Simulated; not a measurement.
Consider the cleavage of the Si–Ge bond: `[OH][GeH]([F])[SiH3]` + `C=C[Si](N)(O)Cl` → `C=C[Si](N)(Cl)O[SiH3]` + `[OH][GeH2][F]`.

Computed with an electronic-structure code on PBE0-D4/def2-TZVP structures; ΔE is electronic, products minus reactants. CCSD(T)/CBS adds triple-zeta CCSD(T) − MP2 to the extrapolated MP2 energy (def2 sets, frozen cores). DFT in def2-TZVPP. B3LYP here is the variant with VWN-RPA as its local correlation; programs differ in this. For Ge outer-core shells are correlated without core-valence functions, which leaves a few kJ/mol of doubt a bond. Scalar relativity is left out up to krypton. Each species was taken in one conformer, which may not be the lowest.

```json
{"level": "B3LYP-D4", "ΔE (eV)": "-0.97"}
{"level": "HF/CBS(def2)", "ΔE (eV)": "-1.27"}
```

Task: What does CCSD(T)/CBS give? (Best estimate.)

Result: Computed: -0.97 eV. The listed levels differ from it by 0.00, -0.30 eV.

Largest T1 diagnostic among the species: 0.013.

The D4 term adds −0.05 eV with B3LYP and −0.03 eV with PBE0; it sums over pairs of atoms, weighted by their polarisabilities, and B3LYP, whose exchange is more repulsive, gets the larger term. From PBE to PBE0 (25 % exact exchange), in def2-TZVPP and without D4, ΔE moves by −0.11 eV. In def2-TZVPP, CCSD(T) changes the Hartree–Fock value by +0.25 eV (the triples alone add +0.03 eV) and MP2 changes it by +0.18 eV.

CCSD(T)/CBS has its own doubt, a few kJ/mol and more with outer-core shells, so smaller differences from it don't rank the levels.

Wall times of runs on species here (6 to 15 atoms): PBE0-D4/def2-TZVPP single point (4 runs), 1.5 to 6 s each on 2 to 4 threads, plus one NVIDIA H100 GPU for 2 of the runs; PBE0-D4/def2-TZVP vibrational analysis (2 runs), 44 to 94 s each on 2 to 4 threads. They ran on AMD EPYC 7R13 or Arm Neoverse V1. The hosts and some GPUs were shared, and the program was a development build.
